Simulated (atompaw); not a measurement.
Pt (Z = 78): PAW (atompaw) pseudisation with PBE, scalar-relativistic reference atom.

Input for atompaw 4.2.0.5:

```
Pt 78
GGA-PBE scalarrelativistic loggrid 2001 logderivrange -3 5 201
6 6 5 4 0 0
6 0 0.5
6 1 0
5 2 9
0 0 0
c
c
c
c
c
v
c
c
c
c
v
c
c
v
c
2
2.95 2.40 2.95 1.70
y
0.75
n
y
2.9
n
y
4
n
custom rrkj gramschmidtortho besselshape
3 0 troulliermartins
2.95
2.95
2.95
2.95
2.95
2.95
PWSCFOUT
UPFDX 0.0125d0 UPFXMIN -7.d0 UPFZMESH 78.d0
END
```

Command:

```bash
atompaw < Pt.input > Pt.log
```

Resulting log (summary file):

```
Completed calculations for Pt (AE)

 Exchange-correlation type: GGA, Perdew-Burke-Ernzerhof

 Radial integration grid is logarithmic
 r0 =   8.7953405E-05 h =   6.8603656E-03   n =      2001 rmax =   8.0000000E+01

 Scalar relativistic calculation

 AEatom converged in  38 iterations
   nz     =  78.00
   delta  =       5.708299282586E-17

 All Electron Orbital energies:
  n  l      occupancy      energy
  1  0      2.0000000E+00 -5.7654706E+03
  2  0      2.0000000E+00 -1.0130592E+03
  3  0      2.0000000E+00 -2.3818167E+02
  4  0      2.0000000E+00 -5.1409547E+01
  5  0      2.0000000E+00 -7.7746831E+00
  6  0      5.0000000E-01 -6.7341041E-01
  2  1      6.0000000E+00 -8.7786600E+02
  3  1      6.0000000E+00 -1.9881937E+02
  4  1      6.0000000E+00 -3.8503861E+01
  5  1      6.0000000E+00 -4.4104381E+00
  6  1      0.0000000E+00 -2.6374993E-01
  3  2      1.0000000E+01 -1.5617687E+02
  4  2      1.0000000E+01 -2.2841082E+01
  5  2      9.0000000E+00 -7.4115936E-01
  4  3      1.4000000E+01 -5.4399239E+00

 Total energy
   Total                    :   -36826.76070351884846

 ---
 Completed calculations for Pt (SC)

 Exchange-correlation type: GGA, Perdew-Burke-Ernzerhof

 Radial integration grid is logarithmic
 r0 =   8.7953405E-05 h =   6.8603656E-03   n =      2001 rmax =   8.0000000E+01

 Scalar relativistic calculation

 SCatom converged in   4 iterations
   nz     =  78.00
   delta  =       4.552823007304E-16

 Valence Electron Orbital energies:
  n  l      occupancy      energy
   6  0      5.0000000E-01 -6.7341041E-01
   6  1      0.0000000E+00 -2.6374993E-01
   5  2      9.0000000E+00 -7.4115936E-01

 Total energy
   Total                    :   -36826.76070350929513
   Valence                  :     -746.56660193970936

 PAW parameters:
       lmax =            2
         rc =    2.9510531249689875
        irc =         1520
   rc_shape =    2.4021023200592198
    rc_vloc =    2.9510531249689875
    rc_core =    1.7045668984823259
   Vloc: Norm-conserving Troullier-Martins with l= 3;e=   0.0000E+00
   Projector type: RRKJ pseudization + Gram-Schmidt ortho.
   Bessel compensation charge shape zeroed at   2.4021E+00

 Number of basis functions     6
 No.   n  nodes  l      Energy         Cp coeff         Occ
  1    6    5    0   -0.6734104E+00  0.1000000E+01  0.5000000E+00
  2  999    6    0    0.7500000E+00  0.2262235E-01  0.0000000E+00
  3    6    4    1   -0.2637499E+00  0.1000000E+01  0.0000000E+00
  4  999    5    1    0.2900000E+01  0.1568872E+00  0.0000000E+00
  5    5    2    2   -0.7411594E+00  0.1000000E+01  0.9000000E+01
  6  999    3    2    0.4000000E+01 -0.2240638E+00  0.0000000E+00

 Eigenvalues of overlap operator (in the basis of projectors):
    1        5.98153950E-03
    2        1.52650979E-01
    3        1.78450668E-01
    4        7.03150112E-01
    5        6.97917049E+00
    6        3.83950366E+01

 Orbital leakage outside PAW augmentation regions
   orb  is_core?  %out_of_sphere
   1 0    T           0.00
   2 0    T           0.00
   3 0    T          -0.00
   4 0    T           0.00
   5 0    T           0.00
   6 0    F          38.63
   2 1    T           0.00
   3 1    T          -0.00
   4 1    T           0.00
   5 1    T           0.06
   6 1    F          75.77
   3 2    T           0.00
   4 2    T           0.00
   5 2    F           6.29
   4 3    T           0.00

 Summary of PAW energies
   Total valence energy     :   -746.56660906023831
   Smooth energy            :      6.33131125628266
   One center               :   -752.89792031652098
   Smooth kinetic           :      9.47622096932868
   Vloc energy              :     -1.04040895620873
   Smooth exch-corr         :     -9.06897045054377
   One-center xc            :   -699.10013993922837
```

The run took about 23 s on one core of a shared server CPU.
